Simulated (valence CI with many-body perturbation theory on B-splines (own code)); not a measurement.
# Fr⁴⁺: electric-dipole lines

Level of theory: relativistic CI+MBPT: five valence electrons over a frozen Dirac-Fock core [Xe] 4f14 5d10, radial functions for each j: 9 s, 9 p, 8 d, 6 f, 3 g, 1 h, with the one-electron correlation potential Σ1 (screened to all orders), the two-electron term Σ2, the three-electron term Σ3, Breit, model QED; selected single and double excitations, second order for the rest, scaled by the run's own slope (own B-spline code, finite nucleus).

No measured levels were compared; by estimate levels hold to about 250 cm⁻¹ or 0.2 % of their energy and the worst to 1 %, as in measured heavy ions of charge 2 to 7; those with d or f electrons hold less well. Core correlation moves these levels by up to 11000 cm⁻¹, and in measured spectra 5 to 20 % of such shifts remained as error; rates that hang on mixing are uncertain with them. Among the levels kept, up to 590 cm⁻¹ of a level comes from second order outside the variational space, and about a tenth of that is noise between levels of different J, which matters for small intervals.

Lines 101 to 150 of 221 in falling wavelength, among levels below 27.305 eV, chosen from the strongest by gf and those to the six lowest levels. Wavelengths and rates use the calculated energies, so an error of 300 cm⁻¹ moves a line at 1929 Å by 0.58 % and its rate by three times that or more. Electric multipoles are in the length gauge, E1 and E2 with the static RPA response of the core. Weak lines are less certain than strong ones. Lines between different terms over intervals too small for the method are left out, as are lines whose strength nearly cancels. Where a level lies close to another of its J and parity, the split of strength between their lines is uncertain. The highest levels of a list are the least certain.

Levels are named by their leading jj configuration (3d3/2^4 stands for four electrons in 3d with j = 3/2), which in mixed levels can hold well under half, so a name can repeat and another be missing. Letters in brackets count levels of one name in rising energy.

```
λ vac (Å)                               Upper                       Lower   A (s⁻¹)  S (a.u.) with core polarisation  S without
     1929      (5f7/2 6s^2 6p1/2 6p3/2) J=3/2  (6s 6p1/2^2 6p3/2^2) J=3/2  3.32e+06                         4.71e-02   6.32e-02
     1797          (6s^2 6p1/2^2 7p3/2) J=3/2  (6s^2 6p1/2^2 6d5/2) J=5/2  3.72e+08                         4.27e+00   4.27e+00
     1787  (5f5/2 6s^2 6p1/2 6p3/2) J=5/2 [a]  (6s^2 6p1/2^2 6d3/2) J=3/2  1.61e+06                         2.73e-02   3.36e-02
     1765      (5f7/2 6s^2 6p1/2 6p3/2) J=3/2     (6s^2 6p1/2^2 7s) J=1/2  2.47e+08                         2.68e+00   2.84e+00
     1762  (5f7/2 6s^2 6p1/2 6p3/2) J=7/2 [a]  (6s 6p1/2^2 6p3/2^2) J=5/2  1.56e+07                         3.38e-01   4.10e-01
     1731          (6s^2 6p1/2^2 7p1/2) J=1/2  (6s^2 6p1/2^2 6d3/2) J=3/2  9.33e+08                         4.78e+00   4.79e+00
     1687  (5f7/2 6s^2 6p1/2 6p3/2) J=5/2 [a]  (6s 6p1/2^2 6p3/2^2) J=5/2  9.35e+06                         1.33e-01   1.64e-01
     1677  (5f5/2 6s^2 6p1/2 6p3/2) J=3/2 [a]  (6s^2 6p1/2^2 6d3/2) J=3/2  1.02e+05                         9.47e-04   9.10e-04
     1667          (6s^2 6p1/2^2 6d5/2) J=5/2        (6s^2 6p3/2^3) J=3/2  1.16e+04                         1.59e-04   4.53e-04
     1636      (5f7/2 6s^2 6p1/2 6p3/2) J=3/2  (6s^2 6p1/2^2 6d5/2) J=5/2  1.16e+08                         1.00e+00   9.63e-01
     1611  (5f7/2 6s^2 6p1/2 6p3/2) J=5/2 [a]  (6s^2 6p1/2^2 6d3/2) J=3/2  8.48e+03                         1.05e-04   1.79e-04
     1565  (5f7/2 6s^2 6p1/2 6p3/2) J=7/2 [b]  (6s 6p1/2^2 6p3/2^2) J=5/2  3.41e+06                         5.16e-02   6.33e-02
     1554  (5f5/2 6s^2 6p1/2 6p3/2) J=5/2 [b]  (6s 6p1/2^2 6p3/2^2) J=5/2  5.08e+06                         5.64e-02   7.23e-02
     1552             (6s^2 6p1/2^2 7s) J=1/2        (6s^2 6p3/2^3) J=3/2  2.80e+05                         1.03e-03   1.71e-03
     1496  (5f5/2 6s^2 6p1/2 6p3/2) J=3/2 [b]  (6s 6p1/2^2 6p3/2^2) J=5/2  1.62e+07                         1.07e-01   1.16e-01
     1489  (5f5/2 6s^2 6p1/2 6p3/2) J=5/2 [b]  (6s^2 6p1/2^2 6d3/2) J=3/2  2.49e+05                         2.43e-03   2.78e-03
     1453          (6s^2 6p1/2^2 7p3/2) J=3/2  (6s 6p1/2^2 6p3/2^2) J=5/2  3.80e+08                         2.30e+00   2.28e+00
     1444          (6s 6p1/2^2 6p3/2^2) J=3/2        (6s^2 6p3/2^3) J=3/2  1.89e+06                         1.13e-02   2.29e-02
     1436  (5f5/2 6s^2 6p1/2 6p3/2) J=3/2 [b]  (6s^2 6p1/2^2 6d3/2) J=3/2  5.80e+05                         3.39e-03   2.00e-03
     1406          (6s 6p1/2^2 6p3/2^2) J=1/2        (6s^2 6p3/2^3) J=3/2  4.02e+06                         1.10e-02   1.68e-02
     1400  (5f5/2 6s^2 6p1/2 6p3/2) J=7/2 [b]  (6s 6p1/2^2 6p3/2^2) J=5/2  3.02e+06                         3.27e-02   4.22e-02
     1396          (6s^2 6p1/2^2 7p3/2) J=3/2  (6s^2 6p1/2^2 6d3/2) J=3/2  8.65e+07                         4.64e-01   4.41e-01
     1396      (5f5/2 6s^2 6p1/2 6p3/2) J=1/2  (6s^2 6p1/2^2 6d3/2) J=3/2  6.10e+05                         1.64e-03   2.33e-03
     1352  (5f7/2 6s^2 6p1/2 6p3/2) J=5/2 [b]  (6s 6p1/2^2 6p3/2^2) J=5/2  5.53e+06                         4.04e-02   5.22e-02
     1346      (5f7/2 6s^2 6p1/2 6p3/2) J=3/2  (6s 6p1/2^2 6p3/2^2) J=5/2  1.29e+08                         6.20e-01   5.95e-01
     1303  (5f7/2 6s^2 6p1/2 6p3/2) J=5/2 [b]  (6s^2 6p1/2^2 6d3/2) J=3/2  3.31e+05                         2.17e-03   2.28e-03
     1297      (5f7/2 6s^2 6p1/2 6p3/2) J=3/2  (6s^2 6p1/2^2 6d3/2) J=3/2  7.30e+07                         3.15e-01   3.36e-01
     1197          (6s^2 6p1/2^2 6d3/2) J=3/2  (6s^2 6p1/2 6p3/2^2) J=1/2  2.11e+06                         7.16e-03   7.36e-03
     1181  (6s^2 6p1/2 6p3/2 6d3/2) J=5/2 [a]        (6s^2 6p3/2^3) J=3/2  1.48e+04                         7.23e-05   5.80e-04
     1173  (6s^2 6p1/2 6p3/2 6d3/2) J=3/2 [a]        (6s^2 6p3/2^3) J=3/2  1.03e+06                         3.27e-03   8.04e-03
     1167  (6s^2 6p1/2 6p3/2 6d3/2) J=1/2 [a]        (6s^2 6p3/2^3) J=3/2  2.12e+04                         3.33e-05   7.61e-05
     1150  (6s^2 6p1/2 6p3/2 6d5/2) J=3/2 [a]        (6s^2 6p3/2^3) J=3/2  2.23e+06                         6.67e-03   1.33e-02
     1080  (6s^2 6p1/2 6p3/2 6d5/2) J=5/2 [a]        (6s^2 6p3/2^3) J=3/2  1.04e+07                         3.90e-02   7.42e-02
     1059          (6s^2 6p1/2^2 6d3/2) J=3/2  (6s^2 6p1/2 6p3/2^2) J=5/2  1.91e+06                         4.49e-03   1.29e-02
     1029          (6s 6p1/2^2 6p3/2^2) J=5/2  (6s^2 6p1/2 6p3/2^2) J=5/2  2.97e+07                         9.59e-02   1.73e-01
    997.6  (6s^2 6p1/2 6p3/2 6d3/2) J=5/2 [b]        (6s^2 6p3/2^3) J=3/2  1.09e+07                         3.19e-02   5.80e-02
    986.1      (6s^2 6p1/2 6p3/2 6d5/2) J=1/2        (6s^2 6p3/2^3) J=3/2  3.73e+06                         3.53e-03   8.42e-03
    964.6  (6s^2 6p1/2 6p3/2 6d5/2) J=3/2 [b]        (6s^2 6p3/2^3) J=3/2  5.61e+06                         9.95e-03   1.13e-02
    961.7             (6s^2 6p1/2^2 7s) J=1/2  (6s^2 6p1/2 6p3/2^2) J=1/2  1.75e+07                         1.54e-02   2.90e-02
    956.5          (6s 6p1/2^2 6p3/2^2) J=5/2  (6s^2 6p1/2 6p3/2^2) J=3/2  6.83e+07                         1.77e-01   3.06e-01
    946.2  (6s^2 6p1/2 6p3/2 6d3/2) J=3/2 [b]        (6s^2 6p3/2^3) J=3/2  7.16e+06                         1.20e-02   1.05e-02
    938.2     (6s^2 6p1/2 6p3/2 7s) J=3/2 [a]        (6s^2 6p3/2^3) J=3/2  3.40e+05                         5.54e-04   3.79e-04
    919.0          (6s 6p1/2^2 6p3/2^2) J=3/2  (6s^2 6p1/2 6p3/2^2) J=1/2  1.71e+05                         2.62e-04   7.67e-04
    918.5  (6s^2 6p1/2 6p3/2 6d3/2) J=1/2 [b]        (6s^2 6p3/2^3) J=3/2  3.98e+05                         3.05e-04   3.33e-04
    913.9  (6s^2 6p1/2 6p3/2 6d5/2) J=5/2 [b]        (6s^2 6p3/2^3) J=3/2  4.75e+06                         1.07e-02   2.64e-02
    906.0          (6s^2 6p1/2^2 6d5/2) J=5/2  (6s^2 6p1/2 6p3/2^2) J=5/2  4.77e+07                         1.05e-01   1.69e-01
    903.5          (6s 6p1/2^2 6p3/2^2) J=1/2  (6s^2 6p1/2 6p3/2^2) J=1/2  1.84e+08                         1.34e-01   2.21e-01
    890.0     (6s^2 6p1/2 6p3/2 7s) J=3/2 [b]        (6s^2 6p3/2^3) J=3/2  1.64e+05                         2.28e-04   1.47e-04
    875.8         (6s^2 6p1/2 6p3/2 7s) J=1/2        (6s^2 6p3/2^3) J=3/2  7.31e+07                         4.85e-02   6.94e-02
    849.3          (6s^2 6p1/2^2 6d5/2) J=5/2  (6s^2 6p1/2 6p3/2^2) J=3/2  1.48e+07                         2.68e-02   6.53e-02
```

Cost: the calculation behind this took 14 min on one thread of Intel Xeon at 2.3 GHz. The host was shared with other jobs.
